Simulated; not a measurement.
(Me2B-mu-H)2 (C4H14B2). Charge 0, multiplicity 1. Geometry B3LYP-D4/def2-SVP, basis def2-TZVP.

Cartesian coordinates in Å:
```
B 0.641 0.655 0.054
B -0.641 -0.655 -0.053
C 1.615 0.929 -1.173
C 0.791 1.528 1.374
C -0.791 -1.528 -1.374
C -1.615 -0.929 1.173
H -0.635 0.651 -0.359
H 0.635 -0.651 0.359
H 2.665 0.804 -0.856
H 1.520 1.979 -1.503
H 1.453 0.287 -2.051
H 1.812 1.426 1.780
H 0.665 2.599 1.134
H 0.084 1.282 2.180
H -0.668 -2.599 -1.134
H -1.811 -1.423 -1.782
H -0.083 -1.283 -2.179
H -1.452 -0.288 2.052
H -1.520 -1.979 1.502
H -2.665 -0.804 0.856
```

```
run  HOMO (eV)  LUMO (eV)
  A      -7.13      -0.83
  B      -7.08      -0.74
  C      -9.84       0.96
  D      -7.42      -0.48
  E      -8.51       0.17
```

Q: The runs used BHLYP, PBE, PBE0, r2SCAN, revPBE. Estimate which is which.

A: A PBE (0 % exact exchange); B revPBE (0 % exact exchange); C BHLYP (50 % exact exchange); D r2SCAN (0 % exact exchange); E PBE0 (25 % exact exchange). Exact exchange lowers occupied and raises empty levels; among semilocal functionals meta-GGAs tend to open the gap a little, and such runs are hard to tell apart. The gap grows from 6.30 eV (PBE) to 10.80 eV (BHLYP).

Run times: 5 timed runs behind this (inputs of 20 atoms) took 2.8 to 4.7 s of wall time each (median 4 s), on 4 threads of Intel Xeon at 2.8 GHz. Launch command: `dft run in.yaml --threads 4 --pin off --events-out ev --progress --plain --max-ram 4787MiB`. The hosts were shared with other jobs. The program was a development build.
